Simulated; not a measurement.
Born–Oppenheimer molecular dynamics of FGe$_{2}$H$_{5}$ (8 atoms, charge 0, multiplicity 1). It goes on from the last frame of an earlier run, with new velocities.

Theory: RHF/def2-SVP.

- ensemble: NVE (velocity Verlet)
- time step: 4 fs
- steps asked: 40
- starting velocities drawn for: 200 K
- seed: 692454

First frame:

```xyz
8
Properties=species:S:1:pos:R:3
Ge -0.032 0.018 -0.064
F 0.005 -0.389 1.618
Ge 2.306 0.005 -0.808
H 2.838 -1.422 -0.669
H 2.368 0.385 -2.298
H 3.169 1.020 -0.041
H -0.630 1.418 -0.162
H -0.915 -1.024 -0.750
```

(1) What does the run give?

(2) What happens to the structure?

(3) How do temperature and energy run in time?

Results:

(1) All steps were run.

```yaml
steps_done: 40
time_covered: 160 fs
mean_temperature_over_the_second_half: 313602 K
spread_of_the_potential_energy_over_the_second_half: 148.0 meV per atom
mean_potential_energy_of_the_second_half_above_the_start: 3034.5 meV per atom
```

The conserved energy changed by up to 34000 meV per atom, so the integration failed: the time step of 4 fs is too long for the fastest motions that this run met, and the later frames carry no physical meaning.

(2) Parted: Ge1–Ge3 2.45 → 3.38 Å, Ge1–H7 1.52 → 2.35 Å, Ge1–H8 1.53 → 154.61 Å, Ge3–H4 1.53 → 5.10 Å, Ge3–H5 1.54 → 118.52 Å, Ge3–H6 1.54 → 16.29 Å. Joined: Ge3–H7 3.32 → 1.22 Å. It ends as FGe + GeH + H + H + H + H. Pairs count as bonded within 1.25 times the sum of covalent radii (0.12 Å more for H–H). Another seed would give other details.

(3) 
| time (fs) | T (K) | potential energy less start (eV) | conserved less start (meV/atom) |
| --- | --- | --- | --- |
| 0 | 200 | 0.000 | 0.00 |
| 12 | 182 | 0.076 | 7.75 |
| 24 | 278 | 0.281 | 42.76 |
| 36 | 568 | 1.532 | 227.13 |
| 48 | 7305 | 4.853 | 1295.42 |
| 60 | 3552 | 8.027 | 1328.32 |
| 72 | 172699 | 15.791 | 18696.70 |
| 84 | 319567 | 23.325 | 33876.61 |
| 96 | 318150 | 24.202 | 33848.95 |
| 108 | 320414 | 22.930 | 33909.30 |
| 120 | 319012 | 24.056 | 33914.21 |
| 132 | 319588 | 24.860 | 34070.51 |
| 144 | 319743 | 25.255 | 34134.96 |
| 156 | 319719 | 24.896 | 34087.78 |

The run took 3.3 min on 1 thread of Arm Neoverse V1, with other jobs on the host, peak memory 0.28 GiB.
